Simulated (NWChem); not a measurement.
Species: CH$_{6}$AlFO; SMILES of its parts CO.[F][AlH2]

```xyz
10

Al     0.6833    -0.8524     0.0016
H      1.3662    -0.4793    -1.3918
H      1.5238    -1.2178     1.2986
F     -0.8520    -1.5826    -0.1091
C     -0.0915     2.0908    -0.2358
O     -0.2854     0.8391     0.4149
H     -0.2602     2.0079    -1.3201
H      0.9479     2.3912    -0.0572
H     -0.7614     2.8448     0.2006
H     -1.1992     0.5206     0.3269
```
Atoms are numbered in this order, from 1.

All runs: NWChem. Geometry: optimised at PBE0/def2-SVP.

For level Hartree-Fock/pcseg-1:

```
Quantity          Value
----------------  -----
orbital gap (eV)  13.78
```

Question: What are these values for level Hartree-Fock/def2-SVP?

Answer: 
| Quantity | Result |
|---|---|
| orbital gap (eV) | 14.45 |
